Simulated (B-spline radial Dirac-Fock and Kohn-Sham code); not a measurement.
**Pu⁸⁶⁺: eigenvalues, ΔSCF and the reference**

System: plutonium as Pu⁸⁶⁺, configuration [He] 2s2 2p4.

The density-functional columns are spherical, spin-unpolarised Dirac-Kohn-Sham results without Breit or QED terms: −ε is minus the orbital energy of the initial state and ΔSCF the difference of two total energies. The reference in the last column comes from Dirac-Fock (average of configuration) total-energy differences with a finite nucleus, the Breit interaction including its frequency dependence, and self-energy and vacuum-polarisation corrections. All numbers are from a radial atomic solver, in eV; a selection of levels is shown. For the 1s level of heavy atoms much of the gap between ΔSCF and the reference is the Breit and QED part, -738.6 eV here; for other levels the error of the functional can be larger.

```tsv
level	LDA −ε	LDA ΔSCF	Dirac-Fock
K	132070.6	132949.6	132187.4
L1	32245.5	32463.9	32400.1
L2,3	28729.5	28966.3	28889.4
```

Values without a named source are computed, but for edge energies of neutral atoms, which are taken from tables.
